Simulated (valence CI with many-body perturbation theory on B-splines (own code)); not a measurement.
## Pa⁵¹⁺: E2, M1 decay

Method: valence CI with perturbative core correlation (CI+MBPT): four valence electrons over a frozen Dirac-Fock core [Kr], a basis of 9 s, 9 p, 10 d, 8 f, 5 g, 3 h, 1 i functions for each j, with the one-electron correlation potential Σ1 (screened to all orders), the two-electron term Σ2, the three-electron term Σ3, Breit, model QED; selected single and double excitations, second order for the rest (own B-spline code, finite nucleus).

No measured spectrum was set against this ion. As an estimate, large intervals hold to a few tenths of a per cent, small ones and those within an open d or f shell to about a per cent. The list stops below the first excitations out of the core. Only levels of the ground parity were solved; by the run's estimate the other parity begins above the list, which can be wrong where configurations are misplaced.

Lines 51 to 95 of 95 in falling wavelength, among levels below 1451300 cm⁻¹, chosen from the decays that carry over 1 % of a level's rate. Wavelengths and rates use the calculated energies. Electric multipoles are in the length gauge, E1 and E2 with the static RPA response of the core. S is in atomic units (e²a₀⁴ for E2 and M2, e²a₀⁶ for E3), for M1 in squared Bohr magnetons. Weak lines are less certain than strong ones. Lines between different terms over intervals too small for the method are left out, as are lines whose strength nearly cancels. The highest levels of a list are the least certain.

Levels are named by their leading jj configuration (3d3/2^4 stands for four electrons in 3d with j = 3/2), which in mixed levels can hold well under half, so a name can repeat and another be missing. Letters in brackets count levels of one name in rising energy.

```csv
λ vac (nm),Upper,Lower,Type,A (s⁻¹),S (a.u.)
22.29,(4d3/2 4d5/2^3) J=3 [b],(4d3/2^2 4d5/2^2) J=2 [b],M1,3.49e+05,1.00e+00
22.14,(4d3/2 4d5/2^3) J=5,(4d3/2^2 4d5/2^2) J=5,M1,4.63e+05,2.05e+00
22.13,(4d3/2 4d5/2^3) J=2,(4d3/2^2 4d5/2^2) J=3 [b],M1,7.94e+05,1.59e+00
22.01,(4d3/2 4d5/2^3) J=3 [b],(4d3/2^2 4d5/2^2) J=4 [b],M1,2.71e+05,7.50e-01
21.97,(4d3/2 4d5/2^3) J=1 [b],(4d3/2^2 4d5/2^2) J=2 [c],M1,7.28e+05,8.58e-01
21.94,(4d3/2 4d5/2^3) J=6,(4d3/2^2 4d5/2^2) J=5,M1,7.75e+05,3.94e+00
21.90,(4d3/2^2 4d5/2^2) J=2 [b],(4d3/2^3 4d5/2) J=2,M1,4.00e+05,7.79e-01
21.87,(4d3/2 4d5/2^3) J=3 [c],(4d3/2^2 4d5/2^2) J=2 [c],M1,5.34e+05,1.45e+00
21.85,(4d3/2^2 4d5/2^2) J=3 [b],(4d3/2^3 4d5/2) J=4,M1,7.34e+05,1.99e+00
21.71,(4d3/2 4d5/2^3) J=3 [b],(4d3/2^2 4d5/2^2) J=3 [b],M1,7.80e+05,2.07e+00
21.66,(4d3/2 4d5/2^3) J=3 [a],(4d3/2^2 4d5/2^2) J=2 [a],M1,1.97e+06,5.21e+00
21.58,(4d3/2 4d5/2^3) J=2,(4d3/2^2 4d5/2^2) J=1,M1,2.91e+05,5.42e-01
21.56,(4d3/2^2 4d5/2^2) J=4 [b],(4d3/2^3 4d5/2) J=4,M1,5.30e+03,1.77e-02
21.25,(4d3/2^3 4d5/2) J=2,(4d3/2^4) J=0,E2,1.82e+03,3.53e-03
21.03,(4d3/2 4d5/2^3) J=5,(4d3/2^2 4d5/2^2) J=4 [a],M1,2.95e+05,1.12e+00
20.77,(4d3/2 4d5/2^3) J=1 [a],(4d3/2^2 4d5/2^2) J=0 [a],M1,1.52e+06,1.51e+00
20.72,(4d3/2 4d5/2^3) J=1 [a],(4d3/2^2 4d5/2^2) J=2 [a],M1,1.71e+06,1.69e+00
20.14,(4d3/2^2 4d5/2^2) J=2 [c],(4d3/2^3 4d5/2) J=3,M1,1.23e+06,1.86e+00
19.99,(4d3/2 4d5/2^3) J=0,(4d3/2^2 4d5/2^2) J=1,M1,1.56e+06,4.62e-01
19.94,(4d3/2 4d5/2^3) J=2,(4d3/2^2 4d5/2^2) J=3 [a],M1,6.86e+05,1.01e+00
19.69,(4d3/2 4d5/2^3) J=1 [b],(4d3/2^2 4d5/2^2) J=2 [b],M1,4.96e+04,4.21e-02
19.64,(4d3/2^2 4d5/2^2) J=2 [c],(4d3/2^3 4d5/2) J=2,M1,4.15e+05,5.83e-01
19.61,(4d3/2 4d5/2^3) J=3 [b],(4d3/2^2 4d5/2^2) J=3 [a],M1,2.02e+05,3.94e-01
19.40,(4d3/2 4d5/2^3) J=3 [c],(4d3/2^2 4d5/2^2) J=4 [b],M1,8.80e+04,1.67e-01
19.39,(4d3/2 4d5/2^3) J=3 [b],(4d3/2^2 4d5/2^2) J=4 [a],M1,2.27e+05,4.30e-01
19.34,(4d3/2^2 4d5/2^2) J=4 [c],(4d3/2^3 4d5/2) J=3,M1,4.40e+05,1.06e+00
19.26,(4d3/2 4d5/2^3) J=4 [b],(4d3/2^2 4d5/2^2) J=4 [b],M1,1.82e+04,4.33e-02
19.11,(4d3/2^2 4d5/2^2) J=2 [b],(4d3/2^3 4d5/2) J=1,M1,5.19e+04,6.72e-02
19.03,(4d3/2 4d5/2^3) J=4 [b],(4d3/2^2 4d5/2^2) J=3 [b],M1,5.07e+05,1.17e+00
18.83,(4d3/2 4d5/2^3) J=1 [b],(4d3/2^2 4d5/2^2) J=1,M1,3.88e+05,2.88e-01
18.80,(4d3/2 4d5/2^3) J=3 [b],(4d3/2^2 4d5/2^2) J=2 [a],M1,4.80e+04,8.27e-02
17.97,(4d3/2 4d5/2^3) J=4 [b],(4d3/2^2 4d5/2^2) J=5,M1,5.94e+05,1.15e+00
17.51,(4d3/2^2 4d5/2^2) J=2 [d],(4d3/2^3 4d5/2) J=3,M1,2.16e+04,2.15e-02
17.51,(4d3/2^2 4d5/2^2) J=2 [d],(4d3/2^3 4d5/2) J=3,E2,3.45e+03,2.54e-03
17.51,(4d3/2 4d5/2^3) J=3 [c],(4d3/2^2 4d5/2^2) J=3 [a],M1,1.08e+05,1.51e-01
17.39,(4d3/2 4d5/2^3) J=4 [b],(4d3/2^2 4d5/2^2) J=3 [a],M1,3.57e+04,6.26e-02
17.23,(4d3/2 4d5/2^3) J=4 [b],(4d3/2^2 4d5/2^2) J=4 [a],M1,1.38e+05,2.35e-01
17.14,(4d3/2^2 4d5/2^2) J=2 [d],(4d3/2^3 4d5/2) J=2,M1,4.87e+04,4.54e-02
17.14,(4d3/2^2 4d5/2^2) J=2 [d],(4d3/2^3 4d5/2) J=2,E2,1.13e+03,7.44e-04
16.95,(4d3/2 4d5/2^3) J=1 [b],(4d3/2^2 4d5/2^2) J=0 [a],M1,1.34e+05,7.27e-02
16.92,(4d3/2 4d5/2^3) J=1 [b],(4d3/2^2 4d5/2^2) J=2 [a],M1,4.21e+05,2.26e-01
15.38,(4d3/2^2 4d5/2^2) J=2 [d],(4d3/2^3 4d5/2) J=1,M1,2.58e+03,1.74e-03
15.26,(4d3/2^2 4d5/2^2) J=0 [b],(4d3/2^3 4d5/2) J=2,E2,1.03e+04,7.62e-04
13.85,(4d3/2^2 4d5/2^2) J=0 [b],(4d3/2^3 4d5/2) J=1,M1,3.62e+05,3.56e-02
9.487,(4d3/2^2 4d5/2^2) J=2 [d],(4d3/2^4) J=0,E2,1.55e+03,5.31e-05
```

Run time: the calculation behind this took 3.3 min on one thread of Intel Xeon Platinum 8259CL (Skylake/Cascade Lake). The host was shared, so the time is rough.
